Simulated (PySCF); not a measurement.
Species: In(SbMe3)H3, C3H12InSb.
Cartesian coordinates in Å at the PBE0-D3(BJ)/def2-SVP level; atoms count from 1:
```xyz
17
C3H12InSb angstrom
In     0.0252    0.0220   -3.0732
Sb    -0.0092   -0.0036   -0.0876
C      1.1290    1.4866    0.9633
C     -1.8745    0.2353    0.9545
C      0.7123   -1.7434    0.9481
H      1.0212    1.3476    2.0482
H      0.7687    2.4853    0.6804
H      2.1876    1.3993    0.6820
H     -2.3225    1.2004    0.6803
H     -2.5614   -0.5704    0.6606
H     -1.7054    0.2000    2.0399
H      0.1208   -2.6182    0.6447
H      1.7629   -1.9164    0.6783
H      0.6279   -1.5977    2.0341
H      1.7593   -0.0278   -3.2307
H     -0.7901    1.5487   -3.2661
H     -0.8804   -1.4482   -3.2969
```

Computed with PBE0-D3(BJ)/def2-SVP geometry optimisation, gas phase, def2 core potentials past Kr in PySCF 2.14.0.

(1) Which atoms are bound to In1, and at what distances?

(2) List the angles at In1.

(3) Describe the arrangement about In1 in numbers.

(4) Which atoms are bound to Sb2, and at what distances?

(5) List the angles at Sb2.

(6) What is the shape at Sb2?

(7) What are the other bond lengths?

(8) What are the rotational constants (commonest isotopes, rigid rotor)?

## Answers

(1) 4 atoms: H17 1.741 Å, H16 1.742 Å, H15 1.742 Å, Sb2 2.986 Å. The nearest atom not counted as bound is C3, at 4.43 Å.

(2) 
```tsv
angle	degrees	distance of the outer atoms (Å)
H16–In1–H17	118.8	3.00
H15–In1–H17	118.8	3.00
H15–In1–H16	118.8	3.00
Sb2–In1–H17	96.6	3.63
Sb2–In1–H16	96.5	3.62
Sb2–In1–H15	95.8	3.61
```

(3) Angles from 95.8° to 118.8°; τ4 = (360° − α − β)/141° = 0.87 with α and β the two widest (0 for a square, 1 for a tetrahedron).

(4) 4 atoms: C5 2.149 Å, C3 2.150 Å, C4 2.150 Å, In1 2.986 Å. The nearest atom not counted as bound is H8, at 2.72 Å (others tie with it).

(5) 
```csv
angle,degrees,distance of the outer atoms (Å)
In1–Sb2–C4,119.6,4.46
In1–Sb2–C5,119.0,4.45
In1–Sb2–C3,118.5,4.43
C3–Sb2–C5,98.5,3.26
C4–Sb2–C5,98.5,3.26
C3–Sb2–C4,98.4,3.25
```

(6) Distorted tetrahedral: angles from 98.4° to 119.6°; τ4 = (360° − α − β)/141° = 0.86 with α and β the two widest (0 for a square, 1 for a tetrahedron).

(7) C3–H6 and 8 like bonds 1.099 Å.

(8) A = 2713, B = 575.3, C = 575.1 MHz: a prolate symmetric top.

Point group: C3 (every atom within 0.08 Å of its image). Charge 0, singlet. No frequency check.

The PBE0-D3(BJ)/def2-SVP geometry optimisation behind this (17 atoms in its input) took 84 s (wall time) on one thread of Arm Neoverse V2, with a peak memory of 0.63 GiB. The host was shared with other jobs.
